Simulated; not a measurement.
Species: Md+. Configuration: [Rn] 5f13 7s1. Calculated with a radial shooting solver on a logarithmic mesh with Libxc functionals: scalar-relativistic Kohn-Sham, LDA (Slater exchange, VWN5 correlation), spin-unpolarised, spherical densities, finite nucleus; Fermi nuclear charge, rms radius 5.89 fm (estimated from 0.836 A^(1/3) + 0.57 fm); hard spherical wall at 15 bohr. Some entries of the table are withheld. Estimate them.

orbital  occ.  eigenvalue (hartree)  <1/r> (bohr^-1)  r(max) (bohr)
1s          2             -5369.509            146.6       0.006783
2s          2             -1042.109            34.63        0.04157
2p          6             -834.1877            27.26        0.03660
3s          2             -270.8344              (1)         0.1185
3p          6             -214.3193            10.60         0.1237
3d         10             -172.1113            9.712         0.1016
4s          2             -72.67612            5.541         0.2628
4p          6             -54.28596            4.737         0.2856
4d         10             -38.21444            4.271         0.2880
4f         14             -22.05217            3.932         0.2456
5s          2             -16.93658            2.577         0.5328
5p          6             -10.99589            2.180            (2)
5d         10              -5.45976            1.831         0.6660
6s          2              -2.53756            1.083          1.117
6p          6              -1.19639           0.8169          1.373
5f         13              -0.46290            1.246            (3)
7s          1              -0.36646           0.3645          2.957
6d          0              -0.23604           0.4282          2.218
7p          0              -0.19376           0.2566          4.194
6f          0              -0.02314              (4)          8.055

Answer. 
(1) 3s <1/r> (bohr^-1): 12.63
(2) 5p r(max) (bohr): 0.5979
(3) 5f r(max) (bohr): 0.8049
(4) 6f <1/r> (bohr^-1): 0.1352

Time and hardware: the run behind this took 0.2 s on one thread (processor not recorded).
